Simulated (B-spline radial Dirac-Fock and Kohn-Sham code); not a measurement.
Level of theory: relaxed Dirac-Fock hole states (ΔSCF) with Breit and QED corrections and a finite nucleus; a radial atomic solver. Correlation and solid-state effects are left out.

Question: Identify the element and charge state from the binding energies below (tabulated ground configuration; the least bound level is included).

```csv
level,binding energy (eV)
1s,80822.4
2p1/2,13837.1
3p3/2,2852.0
3d3/2,2394.7
3d5/2,2309.2
4f7/2,183.0
5d,93.31
```

Answer: Au⁶⁺: Z = 79 with 73 electrons, [Xe] 4f14 5d5. The hydrogen-like estimate √(E/Ry) = 77.1 for the K level lies 1.9 below Z (screening lowers it, relativity raises it); the outermost level, at 93.31 eV, fixes the charge.

Question: Identify the element and charge state from the binding energies below (tabulated ground configuration; the least bound level is included).

```
level  binding energy (eV)
    K              55927.5
   L1              12414.5
   L2              11998.1
   L3              11235.6
   M1               5001.2
 M2,3               4745.4
```

Answer: Tb⁵²⁺: Z = 65 with 13 electrons, [Ne] 3s2 3p1. The hydrogen-like estimate √(E/Ry) = 64.1 for the K level lies 0.9 below Z (screening lowers it, relativity raises it); the outermost level, at 4745.4 eV, fixes the charge.

Question: An atom or ion in its tabulated ground configuration has these computed binding energies (the last is its least bound level). Which is it?

```tsv
level	binding energy (eV)
L3	22371.5
M2	7495.2
N4	1208.7
O3	326.6
P1	88.72
P3	39.01
Q1	13.09
```

Answer: Lr⁺: Z = 103 with 102 electrons, [Rn] 5f14 7s2.
